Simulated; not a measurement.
Reactions of `O[SiH2][SiH2][GeH3]`.

Calculated with an electronic-structure code (gas phase, PBE0-D4/def2-TZVP geometries, no zero-point term in ΔE). CBS: MP2 limit from def2 TZ/QZ plus the TZ coupled-cluster correction, frozen cores. This one scheme is used for every species. DFT in def2-TZVPP. For Ge outer-core shells are correlated without core-valence functions, which leaves a few kJ/mol of doubt a bond. Scalar relativity is left out up to krypton. One conformer a species, not always the lowest.

| reaction | CCSD(T)/CBS(def2) (eV) |
| --- | --- |
| `O[SiH2][SiH2][GeH3]` + H–F → `F[SiH2][GeH3]` + silanol | -1.19 |
| `O[SiH2][SiH2][GeH3]` + CH₃SH → `CS[SiH2]O` + `[SiH3][GeH3]` | -0.73 |
| `O[SiH2][SiH2][GeH3]` + `OC(O)F` → `O[SiH2]OC(O)F` + `[SiH3][GeH3]` | -1.19 |
| `O[SiH2][SiH2][GeH3]` + `O[Si](F)(Cl)Cl` → `O[SiH2]O[Si](F)(Cl)Cl` + `[SiH3][GeH3]` | -1.37 |
| `O[SiH2][SiH2][GeH3]` + `[CH3][Al]([OH])[F]` → `[CH3][Al]([F])[O][GeH3]` + `O[SiH2][SiH3]` | -0.08 |
| `O[SiH2][SiH2][GeH3]` + silanol → `O[SiH2][SiH2]O[SiH3]` + GeH₄ | -0.73 |
| `O[SiH2][SiH2][GeH3]` + `BN` → `B[NH][GeH3]` + `O[SiH2][SiH3]` | ? |
| `O[SiH2][SiH2][GeH3]` + acetylene → `C#C[SiH2][GeH3]` + silanol | -0.35 |
| `O[SiH2][SiH2][GeH3]` + CH₃OH → `CO[SiH2][GeH3]` + silanol | ? |
| `O[SiH2][SiH2][GeH3]` + `BO` → `BO[SiH2][GeH3]` + silanol | ? |

**Question.** Fill in the missing values. (Estimate.)

**Answer.** The program gave: `O[SiH2][SiH2][GeH3]` + `BN` → `B[NH][GeH3]` + `O[SiH2][SiH3]`: +0.28 eV; `O[SiH2][SiH2][GeH3]` + CH₃OH → `CO[SiH2][GeH3]` + silanol: -0.82 eV; `O[SiH2][SiH2][GeH3]` + `BO` → `BO[SiH2][GeH3]` + silanol: -0.77 eV.

Largest T1 diagnostic: 0.014, for `BO`.

Wall times of runs on species here (2 to 13 atoms): PBE0-D4/def2-TZVPP single point (24 runs), 0.15 to 7.5 s each on 2 to 4 threads, plus one NVIDIA H100 GPU for one of the runs; PBE0-D4/def2-TZVP vibrational analysis (19 runs), 1.2 s to 4 min each on 2 to 4 threads. They ran on various AMD EPYC, Arm Neoverse and Intel Xeon processors (where recorded). Some hosts and some GPUs were shared, and the program was a development build.
